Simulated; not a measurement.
Species: the protactinium ion Pa+. Configuration: [Rn] 5f2 7s2. Calculated with a radial shooting solver on a logarithmic mesh with Libxc functionals: scalar-relativistic Kohn-Sham, LDA (Slater exchange, Perdew-Wang correlation), spin-unpolarised, spherical densities, finite nucleus; Fermi nuclear charge, rms radius 5.6995 fm.

Local quantities along the radius. ELF = 1/(1 + alpha^2) is the electron localisation function; alpha = (tau - tau_W)/tau_unif compares the Pauli kinetic energy density with that of the uniform gas; -r V(r) is the screened charge that the Kohn-Sham potential presents (atomic units); 4 pi r^2 rho is in e/bohr; s = |grad rho|/(2 (3 pi^2)^(1/3) rho^(4/3)) is the reduced gradient. tau is taken from the large components.

r (bohr)	ELF	alpha	-r V(r)	4 pi r^2 rho	s
0.0008972	1.000	0.02034	90.44	17.98	0.9826
0.001053	1.000	0.02172	90.33	22.22	0.9088
0.001245	0.999	0.02350	90.21	27.60	0.8429
0.001462	0.999	0.02564	90.07	33.71	0.7902
0.001715	0.999	0.02833	89.90	40.88	0.7465
0.002029	0.999	0.03196	89.70	49.61	0.7096
0.002381	0.999	0.03647	89.47	59.05	0.6825
0.002794	0.998	0.04243	89.21	69.50	0.6627
0.003279	0.997	0.05046	88.90	80.72	0.6501
0.003879	0.996	0.06219	88.52	92.88	0.6444
0.004552	0.994	0.07812	88.11	104.2	0.6461
0.005341	0.990	0.1013	87.63	114.6	0.6546
0.006319	0.981	0.1382	87.04	123.4	0.6706
0.007415	0.964	0.1929	86.41	128.9	0.6917
0.008701	0.928	0.2791	85.68	130.9	0.7158
0.01029	0.847	0.4245	84.80	129.2	0.7380
0.01208	0.710	0.6392	83.85	124.8	0.7438
0.01418	0.534	0.9343	82.77	119.3	0.7156
0.01677	0.387	1.258	81.49	115.4	0.6292
0.01968	0.335	1.408	80.11	116.7	0.4991
0.02309	0.377	1.287	78.56	125.1	0.3695
0.02732	0.503	0.9931	76.74	141.0	0.2915
0.03206	0.642	0.7462	74.81	159.2	0.2858
0.03762	0.728	0.6106	72.66	173.7	0.3275
0.0445	0.736	0.5983	70.18	177.9	0.3959
0.05222	0.653	0.7295	67.59	169.1	0.4571
0.06128	0.489	1.023	64.78	153.2	0.4704
0.07249	0.359	1.336	61.58	141.5	0.3814
0.08507	0.388	1.257	58.32	144.7	0.2505
0.09983	0.544	0.9150	54.85	159.5	0.2039
0.1172	0.682	0.6835	51.21	170.7	0.2604
0.1386	0.691	0.6685	47.24	161.6	0.3725
0.1626	0.534	0.9332	43.35	134.2	0.4596
0.1908	0.330	1.426	39.39	109.0	0.4012
0.2258	0.352	1.356	35.20	105.1	0.2016
0.2649	0.572	0.8650	31.23	117.3	0.1613
0.3109	0.708	0.6422	27.39	121.3	0.2624
0.3678	0.680	0.6855	23.64	102.0	0.4161
0.4316	0.501	0.9983	20.40	71.88	0.5394
0.5065	0.324	1.444	17.47	49.30	0.5066
0.5991	0.396	1.236	14.71	40.02	0.3451
0.7031	0.599	0.8190	12.35	36.64	0.3414
0.8251	0.638	0.7534	10.24	30.77	0.4529
0.976	0.508	0.9850	8.333	22.23	0.5676
1.145	0.385	1.264	6.808	15.62	0.5846
1.344	0.410	1.199	5.560	11.68	0.5411
1.59	0.539	0.9240	4.510	8.925	0.5790
1.866	0.577	0.8566	3.717	6.434	0.7237
2.19	0.454	1.096	3.094	4.128	0.9179
2.59	0.266	1.662	2.596	2.404	1.064
3.04	0.210	1.938	2.256	1.492	1.070
3.567	0.324	1.444	2.021	0.9931	1.109
4.186	0.593	0.8283	1.848	0.6387	1.397
4.952	0.812	0.4810	1.693	0.3358	2.089
5.811	0.880	0.3692	1.549	0.1404	3.363
6.819	0.856	0.4100	1.405	0.04314	5.895
8.067	0.666	0.7082	1.264	0.008543	11.82
9.466	0.241	1.773	1.155	0.001216	25.84
11.11	0.024	6.441	1.078	0.0001106	64.90

On this mesh the ELF has minima near r = 0.020, 0.072, 0.19, 0.51, 1.1, 3.0 bohr, which separate the shells, and maxima near 0.044 (0.74), 0.14 (0.69), 0.31 (0.71), 0.83 (0.64), 1.9 (0.58), 5.8 (0.88).

Timing: the run behind this took 0.24 s on one thread (processor not recorded).
